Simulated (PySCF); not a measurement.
A PySCF script (with the pyscf-properties extension) for the NMR shieldings of `C=C(F)[SiH2][N-][SiH3]`, [C$_{2}$H$_{7}$FNSi$_{2}$]-, on a GFN2-xTB geometry:

```python
import basis_set_exchange as bse
import numpy as np
from pyscf import gto, dft
from pyscf.prop import nmr

atoms = """
C    -2.425304    0.128963    0.795878
C    -1.717076   -0.947753    0.522305
F    -2.387858   -2.154488    0.535007
Si    0.143352   -1.028416    0.111717
N     0.697184    0.537436    0.168379
Si    2.172531    1.288516   -0.068969
H    -1.920113    1.075719    0.789315
H    -3.483434    0.115481    1.027172
H     0.172544   -1.790125   -1.174852
H     0.654079   -2.042081    1.084162
H     3.296354    0.907951    0.841327
H     2.804154    1.159734   -1.418902
H     1.989199    2.749548    0.133956
"""
names = dict.fromkeys(["C", "F", "Si", "N", "H"], "pcSseg-1")
basis = {el: gto.basis.parse(bse.get_basis(n, elements=[el], fmt="nwchem")) for el, n in names.items()}
mol = gto.M(atom=atoms, basis=basis, charge=-1, verbose=0)
mf = dft.RKS(mol, xc="PBE0")
mf.grids.level = 2
mf.grids.alignment = dft.numint.BLKSIZE   # the property module wants whole blocks of grid points
mf.conv_tol = 1e-9
mf.kernel()

calc = nmr.RKS(mf)   # GIAO
C = mf.mo_coeff
Co = C[:, mf.mo_occ > 0]
resp = mf.gen_response(singlet=True, hermi=2)
def vind(x):   # induced exchange potential for any number of trial vectors
    d = np.einsum("pi,xij,qj->xpq", C, 2 * x.reshape(-1, C.shape[1], Co.shape[1]), Co, optimize=True)
    return np.einsum("xpq,pi,qj->xij", resp(d - d.transpose(0, 2, 1)), C, Co, optimize=True).ravel()
mo1, _ = nmr.rhf.solve_mo1(calc, with_cphf=vind)
sigma = calc.kernel(mo1)
for i, s in enumerate(sigma):   # ppm
    w = np.linalg.eigvalsh((s + s.T) / 2)
    print("%2d %-2s iso %8.1f  s11 %8.1f  s22 %8.1f  s33 %8.1f" % (i, mol.atom_pure_symbol(i), w.mean(), *w))
```

Problem. What are the results?

Solution. 
```
 0 C  iso     82.2  s11    -31.5  s22    113.2  s33    165.0
 1 C  iso     -9.9  s11   -127.6  s22     39.4  s33     58.6
 2 F  iso    279.0  s11    147.4  s22    279.5  s33    410.2
 3 Si iso    427.0  s11    358.9  s22    376.9  s33    545.3
 4 N  iso    253.1  s11    157.5  s22    297.1  s33    304.7
 5 Si iso    436.8  s11    378.2  s22    383.8  s33    548.5
 6 H  iso     26.5  s11     23.9  s22     25.4  s33     30.2
 7 H  iso     26.7  s11     23.2  s22     26.3  s33     30.6
 8 H  iso     26.4  s11     23.0  s22     24.6  s33     31.5
 9 H  iso     26.4  s11     23.0  s22     24.6  s33     31.5
10 H  iso     26.3  s11     23.1  s22     23.8  s33     32.1
11 H  iso     26.3  s11     23.1  s22     23.8  s33     32.0
12 H  iso     26.6  s11     23.0  s22     24.5  s33     32.2
```

These numbers come from an equivalent density-fitted implementation of the same equations, which agrees with the script to about 0.01 ppm for H and up to a few tenths of a ppm for heavy atoms, so last digits may differ.

Problem. Turn these shieldings into chemical shifts. Shifts are taken against calculated references (same method and geometry level): ¹³C (σref 186.93) and ²⁹Si (σref 349.16) and ¹H (σref 31.72) vs TMS; ¹⁹F (σref 170.95) vs CFCl3; ¹⁵N (σref 267.73) against NH3.

Solution. Averaging equivalent atoms: C 1: 196.8; C 0: 104.7; F 2: -108.1; Si 3: -77.9; Si 5: -87.6; N 4: 14.6; H 8/9: 5.34; H 10/11/12: 5.31; H 6: 5.25; H 7: 5.04 ppm. Unscaled 19F shifts against computed CFCl3 carry errors that often reach 10 to 50 ppm. Experimental scales use liquid or dissolved standards, which lie at an offset from isolated NH3 (liquid NH3: subtract about 20 ppm).

Size and cost of the density-fitted run: 151 basis functions, 15 s wall time on 1 thread of an Arm Neoverse V1, shared host; peak memory 0.71 GiB.
